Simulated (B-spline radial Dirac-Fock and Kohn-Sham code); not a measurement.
# Core-hole lifetimes of Bk³⁺

System: the Bk³⁺ ion, [Rn] 5f8.

The computed values come from an atomic code on a B-spline grid: independent-particle rates on relativistic LDA orbitals of the hole state (multipoles up to L = 3, Coulomb Auger matrix elements, transition energies from Dirac-Fock).

Partial widths are in eV. Coster-Kronig decay leaves a hole in the same principal shell; its rates are the weakest part of the model, often 1.5 to 2.5 times too large and more for N holes. Holes without an open Auger channel, or with an unreliable SCF state, are not listed.

| hole | radiative | Auger | Coster-Kronig | total | fluorescence yield | lifetime (fs) |
| --- | --- | --- | --- | --- | --- | --- |
| K | 112 | 2.26 | 0 | 115 | 0.980 | 0.00575 |
| L1 | 3.23 | 2.32 | 11.5 | 17.0 | 0.190 | 0.0387 |
| L2 | 5.52 | 3.14 | 2.51 | 11.2 | 0.494 | 0.0589 |
| L3 | 4.58 | 4.87 | 0 | 9.45 | 0.485 | 0.0696 |
| M1 | 0.161 | 1.78 | 18.2 | 20.2 | 0.00799 | 0.0327 |
| M2 | 0.171 | 1.88 | 13.5 | 15.6 | 0.0110 | 0.0422 |
| M3 | 0.193 | 2.74 | 8.68 | 11.6 | 0.0166 | 0.0567 |
| M4 | 0.259 | 3.77 | 0.378 | 4.40 | 0.0588 | 0.149 |
| M5 | 0.238 | 4.05 | 0 | 4.29 | 0.0554 | 0.153 |
| N1 | 0.0104 | 0.536 | 13.4 | 14.0 | 0.000742 | 0.0472 |
| N2 | 0.0125 | 0.578 | 11.7 | 12.2 | 0.00102 | 0.0538 |
| N3 | 0.00863 | 0.663 | 8.22 | 8.89 | 0.000971 | 0.0741 |
| N4 | 0.00589 | 0.791 | 5.12 | 5.92 | 0.000995 | 0.111 |
| N5 | 0.00453 | 0.905 | 5.56 | 6.47 | 0.000700 | 0.102 |
| N6 | 0.000201 | 0.545 | 0 | 0.545 | 0.000368 | 1.21 |
| N7 | 0.000179 | 0.629 | 0 | 0.629 | 0.000284 | 1.05 |
